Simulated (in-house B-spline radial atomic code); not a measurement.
Neutral mendelevium: [Rn] 5f13 7s2

Level of theory: Dirac-Kohn-Sham B97-1, spherical fractional occupations, Fermi nucleus of rms radius 5.89206 fm; calculated with a B-spline radial code for spherical atoms.

Screening seen three ways: the hydrogenic charge with the same mean radius, Z_r = [3n² - l(l+1)]/(2<r>), the one with the same energy, Z_e = n√(-2ε), and Slater's rules. Values are occupation-weighted means over j. An effective charge above Z reflects the relativistic contraction of the inner shells.

| shell | electrons | ε (eV) | <r> (bohr) | Z_r | Z_e | Slater |
| --- | --- | --- | --- | --- | --- | --- |
| 1s | 2 | -145950 | 0.01181 | 126.97 | 103.57 | 100.70 |
| 2s | 2 | -28320 | 0.04866 | 123.32 | 91.25 | 96.85 |
| 2p | 6 | -23325 | 0.04647 | 107.59 | 82.81 | 96.85 |
| 3s | 2 | -7372.7 | 0.1274 | 106.01 | 69.84 | 89.75 |
| 3p | 6 | -5986.4 | 0.1326 | 94.28 | 62.93 | 89.75 |
| 3d | 10 | -4684.1 | 0.1231 | 85.28 | 55.66 | 79.85 |
| 4s | 2 | -1983.8 | 0.2746 | 87.41 | 48.30 | 73.25 |
| 4p | 6 | -1523.7 | 0.2972 | 77.38 | 42.33 | 73.25 |
| 4d | 10 | -1042.2 | 0.3102 | 67.69 | 35.01 | 61.85 |
| 4f | 14 | -598.61 | 0.2999 | 60.02 | 26.53 | 50.45 |
| 5s | 2 | -460.18 | 0.5574 | 67.28 | 29.08 | 43.35 |
| 5p | 6 | -309.27 | 0.6278 | 58.14 | 23.84 | 43.35 |
| 5d | 10 | -145.74 | 0.732 | 47.13 | 16.36 | 29.85 |
| 6s | 2 | -64.307 | 1.235 | 43.72 | 13.04 | 12.20 |
| 6p | 6 | -28.791 | 1.574 | 33.68 | 8.73 | 12.20 |
| 5f | 13 | -6.7487 | 1.091 | 28.86 | 3.52 | 18.80 |
| 7s | 2 | -4.5034 | 3.853 | 19.08 | 4.03 | 2.85 |

The least bound orbital is 7s1/2 at -4.503 eV, and it is also the most diffuse (<r> = 3.853 bohr). The part-filled 5f shell lies below the filled 7s shell in orbital energy.

Spin-orbit splittings of the orbital energies (j = l + 1/2 above j = l - 1/2 when positive): 2p 6158 eV, 3p 1456 eV, 3d 277.2 eV, 4p 398 eV, 4d 70.35 eV, 4f 19.62 eV, 5p 104.1 eV, 5d 15.44 eV, 6p 16.02 eV, 5f 2.2 eV.

For the 1s electron the small component carries 15.9 % of the norm, the zero-frequency Breit interaction raises the level by 713.3 eV, self-energy by 518.8 eV, and vacuum polarisation lowers it by 150.1 eV.

Caution: exact exchange at fractional occupations of open shells leaves self-interaction of up to several eV.

The calculation behind this took 6.4 s of wall time on one thread (processor not recorded).
